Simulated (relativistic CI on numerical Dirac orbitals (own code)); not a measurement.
Energy levels of At22+

Method of calculation: Dirac-Coulomb-Breit CI, orbitals from a KLI potential per configuration, QED by a radiative potential, unscaled Slater integrals (own radial code, finite nucleus).

Configuration list (outside the closed core [Kr] 4d10): 4f¹⁴5s²5p, 4f¹⁴5s5p², 4f¹⁴5s²5d, 4f¹⁴5s5p5d, 4f¹⁴5s²5f, 4f¹³5s²5p², 4f¹⁴5s5p5f, 4f¹⁴5s²5g, 4f¹⁴5p²5d, 4f¹⁴5s²6s, 4f¹⁴5s5d², 4f¹⁴5s5p5g, 4f¹⁴5p³, 4f¹³5p⁴, 4f¹⁴5p5d², 4f¹⁴5d³, 4f¹⁴5d²5f, 4f¹³5p²5d². Double excitations out of closed p, d and f shells are left out; levels of such configurations are missing from the list, as are those of other unlisted configurations, and high levels can miss mixing partners. These lack a partner that the ground configuration has and come out too high: 4f¹⁴5s²5g, 4f¹⁴5s²6s.

The lowest level is 4f¹⁴5s²5p ²P°1/2, with 99 % of that term; Hund's rules for 4f¹⁴5s²5p give ²P° with J = 1/2, in agreement.

| No. | Configuration | Term | J | E (cm⁻¹) | % | Next component (%) | Lifetime (s) |
| --- | --- | --- | --- | --- | --- | --- | --- |
| 1 | 4f¹⁴5s²5p | ²P° | 1/2 | 0 | 99 |  |  |
| 2 | 4f¹⁴5s²5p | ²P° | 3/2 | 320190 | 99 | 1 4f¹⁴5p³ ²P° | 3.18e-06 |
| 3 | 4f¹⁴5s5p² | ⁴P | 1/2 | 418513 | 62 | 26 ²S | 7.06e-11 |
| 4 | 4f¹⁴5s5p² | ⁴P | 3/2 | 681111 | 92 | 6 ²D | 4.97e-10 |
| 5 | 4f¹⁴5s5p² | ²D | 5/2 | 719173 | 54 | 44 ⁴P | 1.50e-10 |
| 6 | 4f¹⁴5s5p² | ²D | 3/2 | 771894 | 67 | 27 ²P | 7.11e-12 |
| 7 | 4f¹⁴5s5p² | ²P | 1/2 | 787254 | 71 | 24 ⁴P | 3.35e-12 |
| 8 | 4f¹³5s²5p² | ²F° | 7/2 | 865816 | 35 | 20 ⁴F° | 1.04e-05 |
| 9 | 4f¹³5s²5p² | ²F° | 5/2 | 921726 | 39 | 30 ⁴G° | 1.91e-06 |
| 10 | 4f¹⁴5s5p² | ⁴P | 5/2 | 1008375 | 48 | 31 ²D | 5.04e-07 |
| 11 | 4f¹⁴5s²5d | ²D | 3/2 | 1020457 | 88 | 10 4f¹⁴5s5p² ²P | 1.86e-12 |
| 12 | 4f¹⁴5s²5d | ²D | 5/2 | 1101500 | 77 | 15 4f¹⁴5s5p² ²D | 2.96e-12 |
| 13 | 4f¹⁴5s5p² | ²S | 1/2 | 1106484 | 69 | 17 ²P | 5.06e-12 |
| 14 | 4f¹⁴5s5p² | ²P | 3/2 | 1126589 | 60 | 26 ²D | 2.21e-12 |
| 15 | 4f¹³5s²5p² | ⁴F° | 9/2 | 1163539 | 55 | 32 ⁴G° | 3.18e-06 |
| 16 | 4f¹³5s²5p² | ²F° | 5/2 | 1170611 | 44 | 32 ⁴F° | 4.54e-08 |
| 17 | 4f¹³5s²5p² | ²G° | 7/2 | 1180663 | 42 | 35 ⁴D° | 1.59e-07 |
| 18 | 4f¹³5s²5p² | ²P° | 3/2 | 1186027 | 58 | 20 ²D° | 2.33e-10 |
| 19 | 4f¹³5s²5p² | ²H° | 11/2 | 1186365 | 64 | 36 ⁴G° | 4.02e-05 |
| 20 | 4f¹³5s²5p² | ²D° | 5/2 | 1192089 | 72 | 16 ⁴D° | 5.79e-08 |
| 21 | 4f¹⁴5p³ | ²P° | 3/2 | 1197971 | 41 | 26 ²D° | 7.12e-12 |
| 22 | 4f¹³5s²5p² | ²F° | 7/2 | 1198543 | 66 | 21 ⁴D° | 3.41e-07 |
| 23 | 4f¹³5s²5p² | ²G° | 9/2 | 1203069 | 68 | 18 ⁴G° | 1.78e-05 |
| 24 | 4f¹³5s²5p² | ⁴F° | 3/2 | 1210167 | 73 | 18 ²D° | 7.72e-10 |
| 25 | 4f¹³5s²5p² | ⁴G° | 7/2 | 1226592 | 43 | 29 ²F° | 1.88e-07 |
| 26 | 4f¹³5s²5p² | ⁴G° | 5/2 | 1231371 | 53 | 20 ²D° | 1.07e-07 |
| 27 | 4f¹³5s²5p² | ²P° | 1/2 | 1235809 | 67 | 33 ⁴D° | 2.65e-09 |
| 28 | 4f¹³5s²5p² | ²H° | 9/2 | 1239764 | 61 | 22 ²G° | 3.87e-05 |
| 29 | 4f¹³5s²5p² | ²D° | 3/2 | 1251820 | 67 | 30 ⁴D° | 2.24e-09 |
| 30 | 4f¹³5s²5p² | ²G° | 7/2 | 1253587 | 59 | 15 ²F° | 1.74e-06 |
| 31 | 4f¹³5s²5p² | ²F° | 5/2 | 1257511 | 54 | 20 ⁴D° | 1.29e-07 |
| 32 | 4f¹⁴5s5p5d | ⁴F° | 3/2 | 1357084 | 80 | 14 ²D° | 3.00e-11 |
| 33 | 4f¹⁴5s5p5d | ⁴F° | 5/2 | 1384817 | 51 | 20 ²D° | 6.08e-11 |
| 34 | 4f¹⁴5s5p5d | ⁴D° | 3/2 | 1442541 | 33 | 21 ⁴P° | 1.75e-12 |
| 35 | 4f¹⁴5s5p5d | ⁴P° | 5/2 | 1444160 | 25 | 22 ⁴D° | 6.43e-12 |
| 36 | 4f¹⁴5s5p5d | ⁴D° | 1/2 | 1444741 | 65 | 27 ²P° | 1.57e-12 |
| 37 | 4f¹⁴5p³ | ⁴S° | 3/2 | 1462255 | 33 | 19 4f¹⁴5s5p5d ²D° | 5.07e-12 |
| 38 | 4f¹⁴5s5p5d | ⁴F° | 7/2 | 1470015 | 54 | 24 ²F° | 7.30e-12 |
| 39 | 4f¹⁴5p³ | ²D° | 5/2 | 1477793 | 30 | 27 4f¹⁴5s5p5d ⁴P° | 5.05e-12 |
| 40 | 4f¹³5s²5p² | ⁴G° | 11/2 | 1508545 | 64 | 35 ²H° | 1.49e-06 |
| 41 | 4f¹³5s²5p² | ²G° | 9/2 | 1510085 | 56 | 32 ⁴F° | 1.49e-06 |
| 42 | 4f¹³5s²5p² | ²F° | 7/2 | 1511616 | 62 | 27 ⁴F° | 1.11e-07 |
| 43 | 4f¹³5s²5p² | ²D° | 3/2 | 1513733 | 60 | 26 ²P° | 1.66e-09 |
| 44 | 4f¹³5s²5p² | ²D° | 5/2 | 1519613 | 49 | 27 ²F° | 5.55e-10 |
| 45 | 4f¹⁴5p³ | ²P° | 1/2 | 1541706 | 93 | 6 4f¹⁴5s5p5d ²P° | 3.87e-12 |
| 46 | 4f¹⁴5s5p5d | ²F° | 5/2 | 1542428 | 49 | 46 4f¹⁴5p³ ²D° | 3.37e-12 |
| 47 | 4f¹³5s²5p² | ²F° | 5/2 | 1555516 | 46 | 33 ⁴F° | 5.07e-10 |
| 48 | 4f¹³5s²5p² | ²F° | 7/2 | 1557458 | 55 | 29 ²G° | 1.65e-08 |
| 49 | 4f¹⁴5s5p5d | ²P° | 3/2 | 1559585 | 26 | 21 4f¹⁴5p³ ²D° | 2.30e-12 |
| 50 | 4f¹³5s²5p² | ⁴D° | 3/2 | 1561778 | 37 | 27 ²D° | 9.59e-12 |
| 51 | 4f¹³5s²5p² | ⁴D° | 1/2 | 1563181 | 67 | 32 ²P° | 6.66e-10 |
| 52 | 4f¹³5s²5p² | ²G° | 9/2 | 1564659 | 40 | 33 ²H° | 1.47e-06 |
| 53 | 4f¹³5s²5p² | ²F° | 7/2 | 1570073 | 34 | 30 ²G° | 3.81e-09 |
| 54 | 4f¹³5s²5p² | ²F° | 5/2 | 1611705 | 68 | 16 ⁴G° | 2.21e-09 |
| 55 | 4f¹⁴5s5p5d | ⁴P° | 1/2 | 1714769 | 88 | 12 ⁴D° | 2.29e-12 |
| 56 | 4f¹⁴5s5p5d | ⁴D° | 5/2 | 1714889 | 53 | 19 ⁴F° | 1.92e-12 |
| 57 | 4f¹⁴5s5p5d | ⁴D° | 3/2 | 1715262 | 41 | 39 ⁴P° | 2.13e-12 |
| 58 | 4f¹⁴5s5p5d | ⁴D° | 7/2 | 1722450 | 42 | 40 ⁴F° | 2.34e-12 |
| 59 | 4f¹⁴5s5p5d | ⁴F° | 9/2 | 1725819 | 100 |  | 3.93e-06 |
| 60 | 4f¹⁴5s5p5d | ²D° | 3/2 | 1762294 | 42 | 27 ⁴P° | 4.36e-12 |
| 61 | 4f¹⁴5s5p5d | ²D° | 5/2 | 1778501 | 47 | 35 ⁴P° | 4.14e-12 |
| 62 | 4f¹⁴5s5p5d | ²D° | 3/2 | 1780364 | 47 | 18 4f¹⁴5p³ ²P° | 1.80e-12 |
| 63 | 4f¹⁴5s5p5d | ²F° | 5/2 | 1783950 | 58 | 23 4f¹⁴5s²5f ²F° | 2.14e-12 |
| 64 | 4f¹⁴5s5p5d | ²F° | 7/2 | 1811500 | 65 | 19 4f¹⁴5s²5f ²F° | 1.18e-11 |
| 65 | 4f¹⁴5s5p5d | ²F° | 7/2 | 1813272 | 71 | 23 ⁴D° | 2.41e-12 |
| 66 | 4f¹⁴5s5p5d | ²P° | 1/2 | 1820342 | 76 | 20 ⁴D° | 1.35e-12 |
| 67 | 4f¹⁴5p²5d | ⁴F | 3/2 | 1858167 | 39 | 36 ²D | 1.14e-11 |
| 68 | 4f¹⁴5s5p5d | ²P° | 1/2 | 1862670 | 90 | 5 4f¹⁴5p³ ²P° | 2.71e-12 |
| 69 | 4f¹⁴5s5p5d | ²D° | 5/2 | 1881591 | 66 | 17 4f¹⁴5s²5f ²F° | 1.40e-12 |
| 70 | 4f¹⁴5s5p5d | ²P° | 3/2 | 1884065 | 81 | 7 ²D° | 2.00e-12 |

Energies count from the lowest computed level; ° marks odd parity; lifetimes are radiative, by E1, M1, E2, M2, E3 decay to levels of this space only.

The mean weight of the leading LS term, summed over parents, in these 70 levels is 59 %, and that of the leading jj configuration (from the same eigenvectors) 90 %, so jj coupling describes them better and the LS labels are nominal.

At this charge energies of transitions that change n are usually good to better than 1 %, and those within a shell (Δn = 0) to a few per cent.

LS names give the leading component of a level, which can be under half, so a name can repeat, a term be missing and a line seem to break the LS rules.

Timing: the run behind this needed 4.7 s on one thread of Intel Xeon Platinum 8259CL (Skylake/Cascade Lake). The host was shared with other jobs, which can slow a run.
